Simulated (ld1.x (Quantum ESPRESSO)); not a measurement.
## Pseudopotential generation for silicon: PAW, PBE, non-relativistic.

ld1.x (Quantum ESPRESSO) 7.5 input, shortened:

```
&input
   title='Si', zed=14., rel=0, dft='PBE', iswitch=3,
   config='[Ne] 3s2 3p2 3d-2'
 /
 &inputp
   pseudotype=3, lpaw=.true., tm=.true., lloc=-1, rcloc=0.85,
   nlcc=.false.,
   which_augfun='BESSEL', rmatch_augfun=0.60
 /
5
2S  1  0   2.00   0.00  0.85  1.00  0.0
3S  2  0   2.00   0.00  0.85  1.00  0.0
2P  2  1   6.00   0.00  0.80  0.80  0.0
3P  3  1   2.00   0.00  0.80  0.80  0.0
3D  3  2  -2.00  -0.05  0.85  0.90  0.0
 &test
   configts(1)='2s2 2p6 3s2 3p2'
 /
```

(1) Does the generator finish with these settings?

## Answers

(1) No. ld1.x (Quantum ESPRESSO) 7.5 stopped with "invmat: error in DGETRF": a PAW channel has rcut = rcutus, so it is not pseudised and its block of the matrix B = ⟨φ|χ⟩ is zero.

The run behind this lasted 0.63 s of wall time on one thread (processor not recorded).
